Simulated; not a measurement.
Cost and result up the ladder for Pd(allyl)(malonaldehydate) (C6H8O2Pd) (17 atoms). Charge 0, multiplicity 1. Geometry: PBE-D4/def2-SVP.

```xyz
17

C     1.582    1.153   -1.572
C     2.257    1.127   -0.317
C     1.615    1.752    0.791
C    -1.727   -1.043    1.579
C    -2.239   -1.755    0.476
C    -1.756   -1.663   -0.845
O    -0.755   -0.220    1.616
O    -0.790   -0.964   -1.294
Pd    0.355    0.281   -0.075
H     1.013    2.047   -1.882
H     1.929    0.502   -2.390
H     3.098    0.430   -0.152
H     1.050    2.691    0.653
H     1.988    1.568    1.811
H    -2.239   -1.209    2.558
H    -3.095   -2.421    0.656
H    -2.287   -2.277   -1.613
```

The program on 4 threads of Intel Xeon on a shared host. Times are rough, and most runs start from the orbitals of an earlier one. No level here is sound enough to serve as a yardstick. Binding counts from free atoms at the same level (C triplet, O triplet, Pd singlet, H doublet; other spins of the atoms weren't run), without zero-point energy or a counterpoise term.

In the def2 sets Pd takes a core potential; there is no spin–orbit coupling. No other spin state of charge 0 was run.

Run but left out: HF/STO-3G, B2PLYP/def2-TZVP (restricted singlet, unstable in another Hartree–Fock run and untested here); MP2/def2-TZVP (restricted singlet, unstable towards broken spin symmetry).

| level | functions | wall time | binding energy per atom (eV) | remarks |
| --- | --- | --- | --- | --- |
| PBE-D4/def2-SVP | 183 | 2.2 s | 4.69 | restricted SCF unstable in HF |
| LDA (SPW92)/def2-TZVP | 336 | 2.7 s | 5.23 | restricted SCF unstable in HF |
| PBE0-D4/def2-SVP | 183 | 3.1 s | 4.53 | restricted SCF unstable in HF |
| BLYP-D4/def2-TZVP | 336 | 4.4 s | 4.48 | restricted SCF unstable in HF |
| PBE-D4/def2-TZVP (with forces) | 336 | 5.5 s | 4.63 | restricted SCF unstable in HF |
| r2SCAN-D4/def2-TZVP | 336 | 7 s | 4.51 | restricted SCF unstable in HF |
| PBE0-D4/def2-TZVP | 336 | 9 s | 4.47 | restricted SCF unstable in HF |
